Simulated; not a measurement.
Computed with an electronic-structure code on PBE0-D4/def2-TZVP structures; ΔE is electronic, products minus reactants. CCSD(T)/CBS adds triple-zeta CCSD(T) − MP2 to the extrapolated MP2 energy (def2 sets, frozen cores). This one scheme is used for every species. DFT in def2-TZVPP. Each species was taken in one conformer, which may not be the lowest.

Reaction (substitution at a C–Si bond): `O[SiH2]C[SiH](O)F` + HCl → `O[SiH2]CCl` + `O[SiH2]F`

`O[SiH2]C[SiH](O)F`:

```xyz
13

O    -1.194   -0.323   -1.412
Si   -0.839    1.080   -0.586
C     0.000    0.528    0.977
Si    1.239   -0.839    0.734
O     0.560   -2.113   -0.014
F     2.429   -0.223   -0.143
H    -1.631   -0.248   -2.261
H    -2.096    1.830   -0.316
H     0.052    1.944   -1.405
H    -0.762    0.175    1.681
H     0.494    1.392    1.434
H     1.847   -1.330    1.987
H    -0.099   -1.871   -0.678
```

HCl:

Cartesian coordinates in Å:
```
Cl -0.608 0.175 0.095
H 0.608 -0.175 -0.095
```

`O[SiH2]CCl`:

Z-matrix (Å, degrees):
```
Si
C 1 1.881
O 1 1.642 2 110.3
H 1 1.486 2 107.4 3 -122.7
H 1 1.483 2 109.9 3 116.9
Cl 2 1.793 1 107.6 3 56.2
H 2 1.090 1 112.6 3 -61.7
H 2 1.091 1 112.9 3 174.6
H 3 0.960 1 116.1 2 -53.7
```

`O[SiH2]F`:

```xyz
6

O    -0.007   -0.904   -0.895
Si   -0.106    0.355    0.134
F     1.344    0.928    0.476
H     0.334   -1.741   -0.577
H    -0.863    1.407   -0.568
H    -0.703   -0.044    1.430
```

```json
{"level": "ωB97M-V", "ΔE (eV)": "1.10"}
{"level": "MP2/def2-QZVPP", "ΔE (eV)": "1.10"}
{"level": "MP2/CBS(def2)", "ΔE (eV)": "1.10"}
{"level": "CCSD/CBS(def2)", "ΔE (eV)": "1.07"}
```

(1) What does CCSD(T)/CBS give? (Best estimate.)

Largest T1 diagnostic among the species: 0.011.

## Answers

(1) Computed: +1.08 eV. The listed levels differ from it by 0.02, 0.02, 0.02, -0.01 eV.

From PBE to PBE0 (25 % exact exchange), in def2-TZVPP and without D4, ΔE moves by +0.04 eV. In def2-TZVPP, CCSD(T) changes the Hartree–Fock value by +0.20 eV (the triples alone add +0.01 eV) and MP2 changes it by +0.22 eV.

CCSD(T)/CBS has its own doubt, a few kJ/mol and more with outer-core shells, so smaller differences from it don't rank the levels.

Wall times of runs on species here (2 to 13 atoms): CCSD(T)/def2-QZVPP single point, 0.95 s on 2 threads; B97M-V/def2-TZVPP single point (3 runs), 0.7 to 13 s each on 2 threads; CCSD(T)/def2-TZVPP single point (4 runs), 0.25 s to 1.7 min each on 2 threads, plus one NVIDIA H100 GPU for one of the runs; PBE0-D4/def2-TZVP vibrational analysis (3 runs), 1.5 s to 2.3 min each on 2 threads. They ran on AMD EPYC 7R13 or Arm Neoverse V1 (where recorded). Some hosts and some GPUs were shared with other jobs. The program was a development build.
